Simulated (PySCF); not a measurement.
Ligand exchange on a metal centre used in film growth or etching (W Cl-CH3). Gas-phase values, no solvent. One relaxed conformer stands for each flexible species; it need not be the lowest.

Computed with B3LYP-D3(BJ)/def2-TZVP // PBE-D3(BJ)/def2-SVP (PySCF). All candidates: neutral, multiplicity 1. B3LYP has the VWN-RPA correlation part, as in Gaussian. 

```yaml
LUMO: -5.47 eV
HOMO–LUMO gap: 3.46 eV
HOMO: -8.93 eV
```

Q: Identify which member has these values.
A. [W(Cl)6]
B. [W(CH3)6]
C. [W(Cl)5(CH3)]
D. [W(Cl)3(CH3)3]

A: A, [W(Cl)6]. The others give [W(Cl)3(CH3)3]: -3.95 eV, 4.23 eV, -8.18 eV; [W(CH3)6]: -2.22 eV, 4.62 eV, -6.84 eV; [W(Cl)5(CH3)]: -5.10 eV, 3.06 eV, -8.16 eV
